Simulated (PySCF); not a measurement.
# NMR parameters of SbMe2Et

SbMe2Et, C4H11Sb, point group C1.

Geometry:
| atom | x (Å) | y (Å) | z (Å) |
| --- | --- | --- | --- |
| Sb1 | 0.188 | 0.737 | 1.038 |
| C2 | 1.936 | 0.436 | -0.218 |
| H3 | 2.461 | -0.482 | 0.085 |
| H4 | 2.626 | 1.285 | -0.105 |
| H5 | 1.632 | 0.351 | -1.271 |
| C6 | -0.651 | 2.297 | -0.216 |
| H7 | -1.691 | 2.493 | 0.082 |
| H8 | -0.628 | 1.991 | -1.272 |
| H9 | -0.072 | 3.225 | -0.096 |
| C10 | -0.967 | -0.857 | 0.091 |
| C11 | -0.581 | -2.248 | 0.566 |
| H12 | -0.825 | -0.749 | -0.997 |
| H13 | -2.027 | -0.644 | 0.301 |
| H14 | -1.190 | -3.028 | 0.079 |
| H15 | 0.473 | -2.479 | 0.346 |
| H16 | -0.719 | -2.361 | 1.654 |

GIAO calculations in PySCF 2.14.0 with density-fitted response routines on the PBE0-D3(BJ)/def2-SVP structure: isolated species, scalar relativity only through the core potential, equivalent atoms averaged; basis pcSseg-1 (def2-TZVP on Sb).

Q: Give the isotropic shieldings (ppm) with PBE0, wB97X-D.

A: 
| atoms | environment | PBE0 | wB97X-D |
| --- | --- | --- | --- |
| C10 | carbon bonded to C, Sb, 2 H | 161.0 | 163.7 |
| C11 | carbon bonded to C, 3 H | 171.1 | 171.4 |
| C2/C6 | carbon bonded to Sb, 3 H | 178.3 | 179.5 |
| H14/H15/H16 | hydrogen on a carbon bonded to C | 30.03 | 30.17 |
| H12/H13 | hydrogen on a carbon bonded to C, Sb | 30.19 | 30.43 |
| H3/H4/H5/H7/H8/H9 | hydrogen on a carbon bonded to Sb | 30.72 | 30.89 |
| HOMO–LUMO gap (eV) | – | 6.65 | 10.02 |

Q: And the chemical shifts, against references computed in the same way?

A: 
```
            atoms  nucleus, reference  PBE0  wB97X-D
              C10       $^{13}$C, TMS  23.4     20.9
              C11       $^{13}$C, TMS  13.3     13.1
            C2/C6       $^{13}$C, TMS   6.2      5.1
      H14/H15/H16        $^{1}$H, TMS  1.24     1.21
          H12/H13        $^{1}$H, TMS  1.07     0.95
H3/H4/H5/H7/H8/H9        $^{1}$H, TMS  0.55     0.49
```

Q: Which part of the shielding of C10 depends on the functional?

A: Diamagnetic: PBE0 249, wB97X-D 249 ppm; paramagnetic: PBE0 -88, wB97X-D -85 ppm. The diamagnetic part, set mainly by inner electrons, hardly moves; the paramagnetic part goes with low-lying magnetically allowed excitations and carries the spread.

Sb is described by an effective core potential, so it has no shielding of its own here; spin–orbit effects on the atoms bonded to it, which can be large, are absent, and the values of these neighbours are rough.

Wall time of the runs with 16 atoms in the input: wB97X-D/pcSseg-1 Sb:def2-TZVP NMR shielding, 25 s; PBE0/pcSseg-1 Sb:def2-TZVP NMR shielding, 26 s. They ran on one thread of Arm Neoverse V1. This isn't a like-for-like benchmark. The hosts were shared with other jobs, which can slow a run.
